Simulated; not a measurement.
Basis sets compared for GaEt2Me (C5H13Ga). Total charge 0; singlet. Geometry PBE0-D4/def2-SVP. The program on 4 threads of Arm Neoverse V2 on a shared host; times are rough, and most runs start from earlier orbitals.

```csv
atom,x (Å),y (Å),z (Å)
C1,-1.341,-1.201,0.367
C2,-0.855,-2.648,0.244
C3,0.846,0.837,-1.348
C4,0.237,2.202,-1.680
C5,0.963,0.680,2.078
Ga6,0.161,0.100,0.366
H7,-2.023,-0.965,-0.468
H8,-1.928,-1.082,1.294
H9,-1.690,-3.369,0.238
H10,-0.286,-2.816,-0.686
H11,-0.195,-2.936,1.080
H12,0.633,0.124,-2.163
H13,1.944,0.924,-1.288
H14,0.622,2.609,-2.631
H15,-0.861,2.154,-1.780
H16,0.456,2.953,-0.902
H17,0.401,1.549,2.462
H18,2.012,0.993,1.968
H19,0.904,-0.106,2.847
```

Another isomer (singlet) lies 0.20 eV lower at PBE0-D4/def2-TZVP; other spin states weren't run for this one.

Binding counts from free atoms (C triplet, Ga doublet, H doublet) in the same basis, without a counterpoise term.

```tsv
level	functions	energy (Eh)	HOMO (eV)	LUMO (eV)	binding per atom (eV)	wall time
PBE-D4/def2-SVP	167	-2122.2404	-5.55	-1.39	3.92	2.1 s
PBE0-D4/def2-SVP	167	-2122.3288	-6.78	-0.60	3.89	3.1 s
```

Estimate the rows for PBE-D4/def2-TZVP (with forces), PBE0-D4/def2-TZVP.


```json
{"level": "PBE-D4/def2-TZVP (with forces)", "functions": "281", "energy (Eh)": "-2122.7078", "HOMO (eV)": "-5.63", "LUMO (eV)": "-1.49", "binding per atom (eV)": "3.89", "wall time": "4.6 s"}
{"level": "PBE0-D4/def2-TZVP", "functions": "281", "energy (Eh)": "-2122.7874", "HOMO (eV)": "-6.81", "LUMO (eV)": "-0.67", "binding per atom (eV)": "3.86", "wall time": "8 s"}
```
